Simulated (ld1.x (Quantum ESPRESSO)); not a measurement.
## Configuration tests for lead (TM)

lead, norm-conserving Troullier–Martins (Kleinman–Bylander form), made with ld1.x (Quantum ESPRESSO) 7.5 (LDA (PZ), scalar-relativistic). Core [Kr] 4d10 4f14, reference 5s2 5p6 5d10 6s2 6p2. Waves: 5p (bound): rc 1.65 bohr; 5d (bound): rc 1.20 bohr; 5s (bound): rc 1.35 bohr. Local part: the s channel. Core correction: Bessel-smoothed model core inside 0.60 bohr.

Occupied shells without a wave of their own: 6p, 6s. They enter only through the test configuration that unscreens the potential, and ld1.x also counts them in the model core charge.

Energies are relative to the spin-unpolarised reference configuration 5s2 5p6 5d10 6s2 6p2; without spin polarisation the order of configurations can differ from experiment. Spin-polarised rows fill each open shell by Hund’s rule, majority spin first.

ld1.x takes every shell without a wave as core, so the model core holds the 6p, 6s electrons as well and exchange and correlation see them twice. This cancels in the reference configuration, but the file is broken for other ones, and its errors say nothing about a proper core correction.

| valence configuration | charge | ΔE all-electron (eV) | error AE − PS (meV) |
| --- | --- | --- | --- |
| 5s2 5p6 5d10 6s2 6p1 | +1 | 6.833 | -516 |
| 5s2 5p6 5d10 6s2 6p0 | +2 | 20.595 | -1607 |
| 5s2 5p6 5d10 6s1 6p0 | +3 | 53.472 | -8624 |
| 5s2 5p6 5d9 6s2 6p3 | 0 | 19.234 | +200 |
| 5s2 5p6 5d10 6s1 6p2 | +1 | 16.431 | -5354 |
| 5s2 5p5 5d10 6s2 6p2 | +1 | 93.097 | -418 |
| 5s2 5p6 5d10 6s0 6p4 | 0 | 18.035 | -9980 |
| 5s2 5p6 5d10 6s2 6p2 (spin-polarised) | 0 | -0.452 | -120 |
| 5s2 5p6 5d10 6s2 6p1 (spin-polarised) | +1 | 6.687 | -561 |

Levels in the configuration 5s2 5p6 5d9 6s2 6p3:

```csv
level,all-electron (eV),pseudo (eV)
5s,-149.957,-149.774
5p,-91.201,-91.096
5d,-25.634,-25.592
6s,-14.322,-19.535
6p,-4.736,-5.003
```

These tests converged, but a pseudo level misses the all-electron one widely, so the file describes the atom poorly there or has found another state: 5s2 5p6 5d10 6s2 6p1: 6s by 5.3 eV; 5s2 5p6 5d10 6s2 6p0: 6s by 6.1 eV; 5s2 5p6 5d10 6s1 6p0: 6s by 8.0 eV; 5s2 5p6 5d9 6s2 6p3: 6s by 5.2 eV; 5s2 5p6 5d10 6s1 6p2: 6s by 6.1 eV; 5s2 5p5 5d10 6s2 6p2: 6s by 6.2 eV; 5s2 5p6 5d10 6s0 6p4: empty 6s by 4.3 eV.

The potential misses its own reference levels by up to 4.6 eV, so it is not fit for use.

Cost: the calculation behind this took 3.1 s on one thread (processor not recorded).
